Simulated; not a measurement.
Reactions of C2H10Si2, SMILES `CC([SiH3])[SiH3]`.

Computed with an electronic-structure code on PBE0-D4/def2-TZVP structures; ΔE is electronic, products minus reactants. CCSD(T)/CBS adds triple-zeta CCSD(T) − MP2 to the extrapolated MP2 energy (def2 sets, frozen cores). This one scheme is used for every species, atoms too. For atomizations the MP2-based limit and the directly extrapolated one differ by several kJ/mol either way, and by 10 to 25 for some Ge, Se and Sn compounds, so smaller differences from it don't rank the levels. Double bonds are as drawn, so ΔE can hold a change between cis and trans. DFT in def2-TZVPP. No spin–orbit coupling; open shells (•) take unrestricted orbitals. Spin–orbit coupling would lower the free atoms: a little for C, Si. Each species was taken in one conformer, which may not be the lowest.

```
                                                                           reaction  ωB97M-V (kcal/mol)  ωB97X-V (kcal/mol)  B2PLYP (kcal/mol)  PBE0-D4 (kcal/mol)  CCSD(T)/CBS(def2) (kcal/mol)
                                         `CC([SiH3])[SiH3]` → `CC[SiH3]` + `[SiH2]`                55.2                58.3               53.9                58.9                          56.3
                                              `CC([SiH3])[SiH3]` → `C[SiH2]C[SiH3]`               -14.1               -13.5              -14.1               -13.9                         -13.7
                                          `CC([SiH3])[SiH3]` → 2 C• + 10 H• + 2 Si•              1133.0              1136.5             1116.7              1124.9                        1131.8
                            `CC([SiH3])[SiH3]` + `NCCO` → `NCCO[SiH3]` + `CC[SiH3]`               -21.1               -21.4              -23.2               -19.4                         -21.1
                              `CC([SiH3])[SiH3]` + `BO` → `BOC([SiH3])[SiH3]` + CH₄                13.4                12.9               12.5                13.8                          14.0
                                              `CC([SiH3])[SiH3]` → `C[SiH2][SiH2]C`               -11.3               -12.1              -12.5               -14.3                         -11.8
`CC([SiH3])[SiH3]` + `C/[C]([AlH2])=C\O` → `O/C=[C](\[AlH2])[SiH3]` + `CC(C)[SiH3]`                -2.5                -2.5               -2.7                -2.5                          -2.5
```

Largest T1 diagnostic: 0.014, for `BOC([SiH3])[SiH3]`.

Wall-clock times of runs on species here (3 to 14 atoms): PBE0-D4/def2-TZVPP single point (13 runs), 0.25 to 7.5 s each on 2 to 4 threads; wB97X-V/def2-TZVPP single point (13 runs), 0.7 to 18 s each on 2 to 4 threads; B97M-V/def2-TZVPP single point (10 runs), 0.65 to 18 s each on 2 to 4 threads; PBE0-D4/def2-TZVP relaxation (13 runs), 0.85 to 79 s each on 2 to 4 threads; CCSD(T)/def2-TZVPP single point (13 runs), 0.35 s to 17 min each on 2 to 4 threads, plus one NVIDIA H100 GPU for one of the runs; PBE0-D4/def2-TZVP vibrational analysis (10 runs), 0.9 s to 4.9 min each on 2 to 4 threads. They ran on various AMD EPYC, Arm Neoverse and Intel Xeon processors (where recorded). Some hosts and some GPUs were shared with other jobs. The program was a development build.
